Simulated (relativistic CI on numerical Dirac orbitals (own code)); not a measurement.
# Sensitivity of the levels of Fm81+ to α and to the nuclear radius

Computed by Dirac-Coulomb-Breit CI, orbitals from a KLI potential per configuration, derivatives by finite differences, unscaled Slater integrals, QED left out (own radial code, finite nucleus).

CI space (outside the closed core [Ne]): 3s²3p⁶3d, 3s²3p⁵3d², 3s²3p⁴3d³, 3s3p⁶3d², 3p⁶3d³, 3s3p⁵3d³, 3s²3p⁶4s, 3s²3p⁶4p. Levels of other configurations are missing.

With x = (α/α₀)² − 1 an excitation energy changes as ω = ω₀ + qx; K = 2q/ω₀ is the relative enhancement. Terms are leading LS components, so labels can repeat. The field-shift factor is F = δν/δ⟨r²⟩ for the transition from the lowest level.

Lowest level 3s²3p⁶3d ²D3/2.

```csv
Level,ω₀ (cm⁻¹),q (cm⁻¹),F (GHz/fm²)
3s²3p⁶3d ²D5/2,2515896,2.618e+06,296
3s²3p⁵3d² ⁴D°3/2,3134386,333700,198
3s²3p⁵3d² ⁴D°1/2,3193070,363100,202
3s²3p⁵3d² ⁴F°5/2,3218469,325900,205
3s²3p⁵3d² ²G°7/2,3229390,303100,208
3s²3p⁵3d² ²P°3/2,3538519,367100,213
3s²3p⁵3d² ⁴D°5/2,5569478,2.935e+06,497
3s²3p⁵3d² ⁴G°9/2,5611668,2.901e+06,520
3s²3p⁵3d² ⁴F°7/2,5661373,2.923e+06,514
3s²3p⁵3d² ⁴D°3/2,5713005,2.946e+06,492
3s²3p⁵3d² ⁴P°5/2,5729601,2.931e+06,503
3s²3p⁵3d² ²H°11/2,5734796,2.88e+06,526
3s²3p⁵3d² ²G°7/2,5754732,2.914e+06,502
```

At this charge energies of transitions that change n are usually good to better than 1 %, and those within a shell (Δn = 0) to a few per cent.

(1) Which transition from the lowest level has the largest |K|?

## Answers

(1) 3s²3p⁶3d ²D5/2 at 2515896 cm⁻¹, K = 2.08.
